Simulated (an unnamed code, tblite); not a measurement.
Cost and result up the ladder for MoCp(NO)2(CN) (C6H5MoN3O2) (17 atoms). Total charge 0; singlet. Geometry: PBE-D4/def2-SVP.

```tsv
atom	x (Å)	y (Å)	z (Å)
Mo1	0.138	0.356	-0.673
C2	-0.605	0.410	1.592
C3	0.611	-0.340	1.578
C4	0.410	-1.511	0.784
C5	-0.946	-1.492	0.306
C6	-1.573	-0.306	0.805
H7	-0.768	1.361	2.114
H8	1.550	-0.047	2.060
H9	1.159	-2.286	0.580
H10	-1.420	-2.258	-0.320
H11	-2.612	-0.002	0.629
N12	-0.711	1.822	-1.379
O13	-1.361	2.722	-1.762
N14	0.456	-0.399	-2.315
O15	0.586	-0.985	-3.325
C16	2.011	1.242	-0.441
N17	3.073	1.713	-0.235
```

The unnamed code on 2 threads of AMD EPYC 7R13 on a shared host and a share (18 GiB) of an NVIDIA H100 80GB HBM3. Times are rough, summed over both states, and most runs start from the orbitals of an earlier one. RPA@PBE/def2-TZVP serves as the yardstick here, not as an exact answer. The other state is a triplet at its own geometry.

In the def2 sets Mo takes a core potential; there is no spin–orbit coupling. The xTB rows come from tblite. Correlated methods freeze 11 core orbitals; core or outer-core shells of Mo are correlated, in sets that lack core-valence functions. Single mean-field runs in def2-TZVP are fitted with def2-universal-jkfit.

Correlated methods converge slowly with the basis.

xTB has no spin-polarisation term.

```csv
level,functions,triplet − singlet (eV),difference from RPA@PBE/def2-TZVP (eV),remarks
CAM-B3LYP-D4/def2-TZVP,411,1.16,-0.37,"restricted SCF unstable in HF (singlet), spin-contaminated (⟨S²⟩ 2.23) (triplet)"
RPA@PBE/def2-TZVP,411,1.53,0.00,–
PBE-D4/def2-TZVP (with forces),411,1.48,-0.05,–
GFN2-xTB,58,1.39,-0.14,–
PBE0-D4/def2-TZVP (with forces),411,1.31,-0.21,"restricted SCF unstable in HF (singlet), spin-contaminated (⟨S²⟩ 2.15) (triplet)"
GFN1-xTB,63,1.51,-0.01,–
ωB97M-V/def2-TZVP,411,1.24,-0.29,"restricted SCF unstable in HF (singlet), spin-contaminated (⟨S²⟩ 2.20) (triplet)"
BLYP-D4/def2-TZVP,411,1.40,-0.13,restricted SCF unstable in HF (singlet)
r2SCAN-D4/def2-TZVP,411,1.37,-0.16,restricted SCF unstable in HF (singlet)
```

**Question.** Estimate how long each takes.

**Answer.** BLYP-D4/def2-TZVP 7.8 s; PBE-D4/def2-TZVP (with forces) 8.8 s; r2SCAN-D4/def2-TZVP 9.3 s; PBE0-D4/def2-TZVP (with forces) 15 s; RPA@PBE/def2-TZVP 16 s; CAM-B3LYP-D4/def2-TZVP 16 s; ωB97M-V/def2-TZVP 19 s. On shared hardware such times vary by a factor of up to 3.
